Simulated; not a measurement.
Results of a calculation; reference values are marked as such.
Species: Bk LXII. Configuration: [Kr].

Level of theory: Dirac Kohn-Sham, PBE, spin-unpolarised, spherical densities, point nucleus (a radial shooting solver on a logarithmic mesh with Libxc functionals).

Energy parts (eV):
total: -793349.02
kinetic: 1027582.71
electron-nucleus: -1946507.50
Hartree: 135943.45
exchange-correlation: -10367.67

Orbitals (lengths in bohr, moments of r in powers of bohr; r(90%) holds 90 % of the orbital's charge):
| orbital | occ. | eigenvalue (eV) | r(90%) |
|---|---|---|---|
| 1s1/2 | 2 | -135652.8 | 0.0234 |
| 2s1/2 | 2 | -28787.20 | 0.0825 |
| 2p1/2 | 2 | -27925.20 | 0.0711 |
| 2p3/2 | 4 | -22913.26 | 0.0856 |
| 3s1/2 | 2 | -9934.114 | 0.197 |
| 3p1/2 | 2 | -9557.894 | 0.189 |
| 3p3/2 | 4 | -8345.791 | 0.215 |
| 3d3/2 | 4 | -7789.525 | 0.191 |
| 3d5/2 | 6 | -7548.372 | 0.197 |
| 4s1/2 | 2 | -4750.578 | 0.380 |
| 4p1/2 | 2 | -4583.006 | 0.377 |
| 4p3/2 | 4 | -4170.007 | 0.413 |

The highest occupied level is 4p3/2 at -4170.0 eV. The density falls to 0.001 e/bohr^3 at r = 0.75 bohr. Summed over all electrons, <r^2> = 1.083 bohr^2, which gives a Langevin (diamagnetic) susceptibility term of -0.858 x 10^-6 cm^3/mol.

The run behind this took 0.08 s on one thread (processor not recorded).
